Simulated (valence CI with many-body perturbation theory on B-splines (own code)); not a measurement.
The numbers below are computed, except where a source is named.
## Energy levels of Fl⁸¹⁺

Method: configuration interaction combined with many-body perturbation theory (CI+MBPT): five valence electrons over a frozen Dirac-Fock core [Ar] 3d10, radial functions for each j: 11 s, 11 p, 10 d, 8 f, 5 g, 2 h, with the one-electron correlation potential Σ1, the two-electron term Σ2, the three-electron term Σ3, Breit, model QED; selected CI, second order for the rest, scaled by the run's own slope (own B-spline code, finite nucleus).

The last digits are not significant, and no measured levels were compared; by estimate large intervals hold to a few tenths of a per cent, small ones and those within an open d or f shell to about a per cent. Among the levels kept, up to 2300 cm⁻¹ of a level comes from second order outside the variational space, and about a tenth of that is noise between levels of different J, which matters for small intervals. The start configuration was taken from a lighter ion of the sequence.

Levels 136 to 172 of 172, with energies above the lowest level, (4s^2 4p1/2^2 4p3/2) J=3/2. "Leading %" is the weight of the configuration and term that name the level; weights of strongly mixed levels are sums over their largest components and can fall short. In the jj column 3d3/2^4 stands for four electrons in 3d with j = 3/2.

| No. | Configuration | Term | J | E (eV) | Leading % | Leading jj | Second component |
| --- | --- | --- | --- | --- | --- | --- | --- |
| 136 | 4s2 4p 4d 4f | 2F | 7/2 | 2396.5 | 30 | 4s^2 4p1/2 4d5/2 4f5/2 (98 %) | 18 % 4s2 4p 4d 4f 2G |
| 137 | 4s2 4p 4d 4f | 2D | 5/2 | 2399.4 | 27 | 4s^2 4p1/2 4d5/2 4f5/2 (98 %) | 20 % 4s2 4p 4d 4f 2F |
| 138 | 4s 4p2 4d 4f | 4F° | 3/2 | 2399.4 | 41 | 4s 4p1/2^2 4d3/2 4f5/2 (99 %) | 18 % 4s 4p2 4d 4f 6G° |
| 139 | 4s 4p2 4d 4f | 4H° | 9/2 | 2399.9 | 23 | 4s 4p1/2^2 4d3/2 4f5/2 (99 %) | 12 % 4s 4p2 4d 4f 4I° |
| 140 | 4s 4p2 4d 4f | 4F° | 5/2 | 2403.2 | 21 | 4s 4p1/2^2 4d3/2 4f5/2 (99 %) | 17 % 4s 4p2 4d 4f 2F° |
| 141 | 4s2 4p 4d 4f | 2G | 9/2 | 2404.7 | 40 | 4s^2 4p1/2 4d5/2 4f5/2 (95 %) | 13 % 4s2 4p 4d 4f 4G |
| 142 | 4s2 4p 4d 4f | 4D | 3/2 | 2405.6 | 25 | 4s^2 4p1/2 4d5/2 4f5/2 (98 %) | 20 % 4s2 4p 4d 4f 2D |
| 143 | 4s2 4p 4d 4f | 4P | 1/2 | 2410.0 | 39 | 4s^2 4p1/2 4d5/2 4f5/2 (99 %) | 22 % 4s2 4p 4d 4f 2S |
| 144 | 4s 4p2 4d 4f | 4G° | 5/2 | 2413.4 | 40 | 4s 4p1/2^2 4d3/2 4f5/2 (99 %) | 16 % 4s 4p2 4d 4f 6H° |
| 145 | 4s 4p2 4d 4f | 4G° | 7/2 | 2418.9 | 21 | 4s 4p1/2^2 4d3/2 4f5/2 (98 %) | 9 % 4s 4p2 4d 4f 2G° |
| 146 | 4s 4p2 4d 4f | 4D° | 3/2 | 2426.8 | 21 | 4s 4p1/2^2 4d3/2 4f5/2 (99 %) | 14 % 4s 4p2 4d 4f 4P° |
| 147 | 4s 4p2 4d 4f | 4D° | 1/2 | 2427.8 | 42 | 4s 4p1/2^2 4d3/2 4f5/2 (99 %) | 11 % 4s 4p2 4d 4f 2P° |
| 148 | 4s2 4p2 4d | 2D | 3/2 | 2432.6 | 29 | 4s^2 4p3/2^2 4d3/2 (91 %) | 26 % 4s2 4p2 4d 4P |
| 149 | 4s2 4p2 4d | 2F | 5/2 | 2434.0 | 28 | 4s^2 4p3/2^2 4d3/2 (97 %) | 27 % 4s2 4p2 4d 4D |
| 150 | 4s2 4p2 4d | 2F | 7/2 | 2434.0 | 40 | 4s^2 4p3/2^2 4d3/2 (99 %) | 29 % 4s2 4p2 4d 2G |
| 151 | 4s2 4p2 4d | 4P | 1/2 | 2436.0 | 50 | 4s^2 4p3/2^2 4d3/2 (94 %) | 20 % 4s2 4p2 4d 2P |
| 152 | 4s2 4p 4d 4f | 4G | 11/2 | 2437.6 | 58 | 4s^2 4p1/2 4d5/2 4f7/2 (99 %) | 16 % 4s2 4p 4d 4f 4H |
| 153 | 4s2 4p 4d 4f | 4D | 7/2 | 2440.8 | 36 | 4s^2 4p1/2 4d5/2 4f7/2 (99 %) | 11 % 4s2 4p 4d 4f 2F |
| 154 | 4s2 4p 4d 4f | 2I | 13/2 | 2443.0 | 42 | 4s^2 4p1/2 4d5/2 4f7/2 (100 %) | 30 % 4s2 4p 4d 4f 4I |
| 155 | 4s2 4p 4d 4f | 2G | 9/2 | 2444.2 | 36 | 4s^2 4p1/2 4d5/2 4f7/2 (99 %) | 20 % 4s2 4p 4d 4f 4G |
| 156 | 4s2 4p2 4d | 2D | 3/2 | 2451.0 | 71 | 4s^2 4p3/2^2 4d3/2 (98 %) | 12 % 4s2 4p2 4d 4F |
| 157 | 4s2 4p 4d 4f | 2P | 3/2 | 2454.4 | 30 | 4s^2 4p1/2 4d5/2 4f7/2 (98 %) | 13 % 4s2 4p 4d 4f 2D |
| 158 | 4s2 4p 4d 4f | 2F | 5/2 | 2455.5 | 39 | 4s^2 4p1/2 4d5/2 4f7/2 (98 %) | 10 % 4s2 4p 4d 4f 4D |
| 159 | 4s2 4p 4d 4f | 4F | 9/2 | 2463.1 | 40 | 4s^2 4p1/2 4d5/2 4f7/2 (96 %) | 23 % 4s2 4p 4d 4f 2G |
| 160 | 4s2 4p 4d 4f | 2D | 5/2 | 2463.7 | 34 | 4s^2 4p1/2 4d5/2 4f7/2 (98 %) | 23 % 4s2 4p 4d 4f 2F |
| 161 | 4s2 4p 4d 4f | 2G | 7/2 | 2463.8 | 36 | 4s^2 4p1/2 4d5/2 4f7/2 (99 %) | 16 % 4s2 4p 4d 4f 2F |
| 162 | 4s2 4p 4d 4f | 2H | 11/2 | 2463.9 | 38 | 4s^2 4p1/2 4d5/2 4f7/2 (98 %) | 18 % 4s2 4p 4d 4f 4H |
| 163 | 4s 4p2 4d 4f | 4G° | 9/2 | 2465.7 | 20 | 4s 4p1/2^2 4d3/2 4f7/2 (99 %) | 13 % 4s 4p2 4d 4f 4F° |
| 164 | 4s 4p2 4d 4f | 4F° | 7/2 | 2465.7 | 17 | 4s 4p1/2^2 4d3/2 4f7/2 (98 %) | 14 % 4s 4p2 4d 4f 4G° |
| 165 | 4s 4p2 4d 4f | 4D° | 5/2 | 2472.1 | 18 | 4s 4p1/2^2 4d3/2 4f7/2 (99 %) | 10 % 4s 4p2 4d 4f 4P° |
| 166 | 4s2 4p 4d 4f | 2D | 3/2 | 2476.1 | 57 | 4s^2 4p1/2 4d5/2 4f7/2 (99 %) | 8 % 4s2 4p 4d 4f 2P |
| 167 | 4s 4p2 4d 4f | 2F° | 7/2 | 2476.4 | 19 | 4s 4p1/2^2 4d3/2 4f7/2 (99 %) | 10 % 4s 4p2 4d 4f 2G° |
| 168 | 4s 4p2 4d 4f | 4H° | 11/2 | 2477.3 | 24 | 4s 4p1/2^2 4d3/2 4f7/2 (97 %) | 11 % 4s 4p2 4d 4f 2H° |
| 169 | 4s2 4p 4d 4f | 2P | 1/2 | 2477.3 | 46 | 4s^2 4p1/2 4d5/2 4f7/2 (98 %) | 17 % 4s2 4p 4d 4f 2S |
| 170 | 4s 4p2 4d 4f | 2H° | 9/2 | 2480.6 | 28 | 4s 4p1/2^2 4d3/2 4f7/2 (97 %) | 17 % 4s 4p2 4d 4f 4I° |
| 171 | 4s 4p2 4d 4f | 2F° | 5/2 | 2483.4 | 20 | 4s 4p1/2^2 4d3/2 4f7/2 (98 %) | 9 % 4s 4p2 4d 4f 2D° |
| 172 | 4s 4p2 4d 4f | 2D° | 3/2 | 2488.7 | 22 | 4s 4p1/2^2 4d3/2 4f7/2 (98 %) | 9 % 4s 4p2 4d 4f 2P° |

Time and hardware: the run behind this took 4.3 min on one thread of Arm Neoverse V1. The host was shared, so the time is rough.
